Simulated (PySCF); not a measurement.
Spin states and ions at one geometry of Tl(CH3)3

PySCF 2.14.0, RKS PBE, Tl def2-SVP with ECP60, C def2-SVP, H def2-SVP; non-relativistic Hamiltonian with scalar-relativistic core potentials where named; density fitting; no spin-orbit coupling; singlets restricted, open shells unrestricted. The geometry is relaxed for charge 0, singlet, vacuum (a saddle point, kept by symmetry):

```xyz
13

Tl    0.0000    0.0000   -0.6223
C     2.2608    0.0000   -0.6382
H     2.5979    0.0000   -1.6938
H     2.6451    0.9078   -0.1363
H     2.6451   -0.9077   -0.1363
C    -1.1304    1.9579   -0.6382
H    -1.2990    2.2498   -1.6938
H    -2.1087    1.8368   -0.1363
H    -0.5364    2.7446   -0.1363
C    -1.1304   -1.9580   -0.6382
H    -1.2989   -2.2499   -1.6938
H    -0.5363   -2.7446   -0.1363
H    -2.1087   -1.8368   -0.1363
```

Energies count from the relaxed state; an electron taken off or put on is at rest in vacuum. Charges and spins are Mulliken's.

Question: Order these states by energy, lowest first.
A. charge 0, singlet, vacuum
B. charge -1, doublet, vacuum
C. charge 0, triplet, vacuum
D. charge +1, doublet, vacuum

Answer: A (0.00 eV), B (0.70 eV), C (4.10 eV), D (8.39 eV).

Question: How do charge and spin on the first atom follow?

Answer: 
```json
{"state": "charge 0, singlet, vacuum", "spin squared": "0.00", "charge on Tl1 (e)": "0.38", "spin on Tl1 (e)": "0.00", "dipole about the centre of mass (D)": "0.07"}
{"state": "charge 0, triplet, vacuum", "spin squared": "2.00", "charge on Tl1 (e)": "-0.17", "spin on Tl1 (e)": "1.20", "dipole about the centre of mass (D)": "1.74"}
{"state": "charge +1, doublet, vacuum", "spin squared": "0.75", "charge on Tl1 (e)": "0.52", "spin on Tl1 (e)": "0.19", "dipole about the centre of mass (D)": "1.67"}
{"state": "charge -1, doublet, vacuum", "spin squared": "0.75", "charge on Tl1 (e)": "-0.34", "spin on Tl1 (e)": "1.08", "dipole about the centre of mass (D)": "0.24"}
```

With an electron taken off (doublet) the charges change, summed by element, by Tl +0.14 e, C +0.18 e, H +0.68 e. The vertical ionisation energy is 8.39 eV, against −ε(HOMO) = 5.57 eV of the relaxed state. The level lies 2.8 eV too high, as is usual for semilocal functionals and global hybrids, which keep a self-interaction error.

With an electron put on (doublet) the charges change, summed by element, by Tl -0.73 e, C +0.12 e, H -0.39 e. The vertical electron affinity is -0.70 eV, against −ε(LUMO) = 1.53 eV of the relaxed state. The basis has no diffuse functions, which an added electron needs. The added electron's level lies above zero.

Open shells may have lower solutions than those found. Hard to converge, so the more doubtful: charge 0, triplet, vacuum; charge +1, doublet, vacuum.

Run times: 5 timed runs behind this (inputs of 13 atoms) took 4.8 to 78 s of wall time each (median 67 s), on 2 threads of Arm Neoverse V1. The hosts were shared with other jobs.
